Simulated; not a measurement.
`O/C=C(/Cl)[SeH]` + H₂ → `C=C(Cl)[SeH]` + H₂O at 298.15 K and 1 bar (hydrogenolysis of a C–O bond).

Gas-phase electronic energies from the program, PBE0-D4/def2-TZVP geometries. CCSD(T)/CBS is the MP2 limit (def2-TZVPP, def2-QZVPP) plus CCSD(T) − MP2 in def2-TZVPP, frozen cores. This one scheme is used for every species. For Se outer-core shells are correlated without core-valence functions, which leaves a few kJ/mol of doubt a bond. Scalar relativity is left out up to krypton. Each species was taken in one conformer, which may not be the lowest.

```csv
species,CCSD(T)/CBS energy (Eh),H − E (kJ/mol),S (J/(mol·K))
`O/C=C(/Cl)[SeH]`,-3013.52262,140.1,350.3
H₂,-1.17544,35.1,130.4
`C=C(Cl)[SeH]`,-2938.35629,123.5,316.8
H₂O,-76.37941,66.4,188.7
```

H − E and S are ideal-gas, rigid-rotor, harmonic terms from PBE0-D4/def2-TZVP, for one conformer and one mirror image of each species. For small species the MP2-based limit differs from directly extrapolated CCSD(T) by up to some mEh (0.8 for H₂); such offsets cancel only in part. 1 Eh = 2625.50 kJ/mol, R = 8.31446 J/(mol·K).

Task: By hand: ΔE, ΔH, ΔS and ΔG.

Result: ΔE = (-2938.35629) + (-76.37941) − (-3013.52262) − (-1.17544) = -0.03764 Eh = -98.8 kJ/mol. Δ(H − E) = 123.5 + 66.4 − 140.1 − 35.1 = 14.7, so ΔH = -84.1 kJ/mol. ΔS = 316.8 + 188.7 − 350.3 − 130.4 = 24.8 J/(mol·K). ΔG = -84.1 − 298.15 × (24.8)/1000 = -91.5 kJ/mol.

Task: By hand: the equilibrium constant, and the temperature at which ΔG would vanish if ΔH and ΔS stayed fixed.

Result: log₁₀ K = −ΔG/(RT ln 10) = 16.0. ΔH and −TΔS have one sign here, so there is no such temperature.

ΔH outweighs TΔS. A doubt of 5 kJ/mol in ΔE shifts log₁₀ K by 0.9 here. Other conformers and mirror images would add mixing entropy, several J/(mol·K) or more a flexible species. These are equilibria of isolated gas molecules and say nothing of rates. Largest T1 diagnostic: 0.011 (customary marks: 0.02 for closed shells, 0.045 for open ones).

Wall-clock times of runs on species here (2 to 8 atoms): CCSD(T)/def2-QZVPP single point (2 runs), 0.15 to 1.4 s each on 2 threads; PBE0-D4/def2-TZVP relaxation (4 runs), 0.15 to 65 s each on 2 to 4 threads; MP2/def2-QZVPP single point (2 runs), 28 to 31 s each on 2 to 4 threads; PBE0-D4/def2-TZVP vibrational analysis (4 runs), 0.15 s to 2.5 min each on 2 to 4 threads. The processor was Arm Neoverse V1 (where recorded). Some hosts were shared with other jobs. The program was a development build.
